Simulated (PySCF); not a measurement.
Job file and geometry (Å, from GFN2-xTB) of an NMR shielding run on SMILES [N]1(CC)CC=[CH][Ga]1[F], C$_{5}$H$_{9}$FGaN, GIAO PBE0/pcSseg-1 NMR shielding, non-relativistic, gas phase in PySCF; density fitting, a coarse starting grid and PySCF grid level 2 are the driver's defaults:

```
$ OMP_NUM_THREADS=1 python probes_run.py task.json out

{"job": {"kind": "nmr", "xc": "PBE0", "basis": "pcSseg-1"}, "charge": 0, "multiplicity": 1}
C      2.303649     0.786077     0.125258
C      1.441586    -0.436302    -0.145412
N      0.067137    -0.111358     0.151812
C     -0.886130    -1.180778     0.028576
C     -2.273215    -0.768600     0.452076
C     -2.542692     0.447027     0.905038
Ga    -0.770097     1.386709     0.867670
F     -0.097997     2.978378     1.194967
H      1.957700     1.616019    -0.494211
H      2.201059     1.077075     1.173914
H      3.349507     0.584016    -0.091949
H      1.782250    -1.281727     0.474687
H      1.541480    -0.737737    -1.200819
H     -0.591271    -2.050989     0.638800
H     -0.945793    -1.532429    -1.014272
H     -3.025285    -1.541827     0.351681
H     -3.518887     0.778475     1.221736
```

Task: What does the program print?

Result: 
```
coarse grid: 65984 points
cycle   1  E = -2274.3698895182  dE =  3.352e-01  |g| = 1.200e+00  |ddm| = 3.939e+00
cycle   2  E = -2274.1160642160  dE =  2.538e-01  |g| = 1.770e+00  |ddm| = 1.696e+00
cycle   3  E = -2274.5328384450  dE = -4.168e-01  |g| = 2.258e-01  |ddm| = 1.146e+00
cycle   4  E = -2274.5405310931  dE = -7.693e-03  |g| = 7.989e-02  |ddm| = 1.822e-01
cycle   5  E = -2274.5415482343  dE = -1.017e-03  |g| = 1.741e-02  |ddm| = 6.297e-02
cycle   6  E = -2274.5416171927  dE = -6.896e-05  |g| = 6.003e-03  |ddm| = 1.865e-02
cycle   7  E = -2274.5416257285  dE = -8.536e-06  |g| = 1.748e-03  |ddm| = 6.368e-03
final grid: 140280 points
cycle   8  E = -2274.5415670247  dE =  9.113e-07  |g| = 2.827e-03  |ddm| = 3.948e-03
cycle   9  E = -2274.5415637312  dE =  3.294e-06  |g| = 4.863e-03  |ddm| = 5.737e-03
cycle  10  E = -2274.5415687061  dE = -4.975e-06  |g| = 4.147e-04  |ddm| = 3.685e-03
cycle  11  E = -2274.5415687489  dE = -4.278e-08  |g| = 5.852e-05  |ddm| = 4.067e-04
cycle  12  E = -2274.5415687495  dE = -6.494e-10  |g| = 1.223e-05  |ddm| = 5.253e-05
converged SCF energy = -2274.5415687495

GIAO shielding tensors (ppm)
atom      isotropic    diamagn.    paramagn.     s11        s22        s33       span
  0 C      164.974     249.665     -84.691    147.246    163.229    184.448     37.202
  1 C      136.717     243.341    -106.624    118.889    123.554    167.707     48.818
  2 N      164.049     332.320    -168.271     94.329    188.646    209.171    114.842
  3 C      128.151     244.543    -116.392    105.804    128.131    150.518     44.714
  4 C       27.536     255.974    -228.438   -104.628     32.722    154.512    259.139
  5 C       58.576     260.781    -202.205    -41.803     38.161    179.369    221.172
  6 Ga    1462.740    2642.489   -1179.749   1232.280   1543.420   1612.519    380.239
  7 F      345.786     477.618    -131.832    243.969    390.585    402.805    158.837
  8 H       29.994      31.167      -1.173     25.879     29.859     34.245      8.366
  9 H       30.145      30.733      -0.588     26.010     30.237     34.187      8.176
 10 H       30.100      27.902       2.198     25.309     27.242     37.750     12.441
 11 H       28.504      30.191      -1.688     23.634     26.846     35.031     11.397
 12 H       28.357      30.521      -2.165     23.405     26.679     34.986     11.580
 13 H       27.911      29.884      -1.973     23.446     25.815     34.471     11.025
 14 H       27.833      30.279      -2.446     23.070     25.822     34.606     11.536
 15 H       23.944      29.229      -5.285     22.509     23.288     26.035      3.526
 16 H       25.172      30.208      -5.036     24.076     24.760     26.679      2.603
```

Relativistic effects, spin–orbit coupling among them, are left out; they matter for Ga and for the light atoms bonded to it.

Size and cost of the density-fitted run: 205 basis functions, 71 s wall time on 1 thread of an Arm Neoverse N1, shared host; peak memory 1 GiB.
